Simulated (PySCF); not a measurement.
H₃AlF₂Si, singlet, at a GFN2-xTB geometry (such geometries of metal compounds can be far from the true shape).

PySCF was given this input:
```python
from pyscf import gto, scf, dft, solvent

mol = gto.Mole()
mol.atom = '''
    Al   -0.40344110    0.21418151   -0.27886861
    F    -1.86736396   -0.52982458   -0.50855170
    F    -0.35102165    1.69968854   -1.01324391
    Si    1.40851671   -0.74277383    0.96677384
    H     1.92499235    0.16235555    2.00884772
    H     2.56751063   -1.09496517    0.12696881
    H     0.99846807   -1.98169192    1.65080221
'''
mol.basis = '6-31g'
mol.verbose = 4
mol.build()

mf = dft.RKS(mol)
mf.xc = 'pbe0'
mf = mf.PCM()
mf.with_solvent.method = 'IEF-PCM'
mf.with_solvent.eps = 2.3741
mf.with_solvent.lebedev_order = 11
mf.kernel()
```

Problem. What does this run give for the total energy, Mulliken (on the basis functions themselves) charges in atom order?

Solution. 
* **total energy**: -733.0010 Eh
* **Mulliken (on the basis functions themselves) charges in atom order**: Al1 1.22, F2 -0.54, F3 -0.54, Si4 0.02, H5 -0.06, H6 -0.06, H7 -0.06
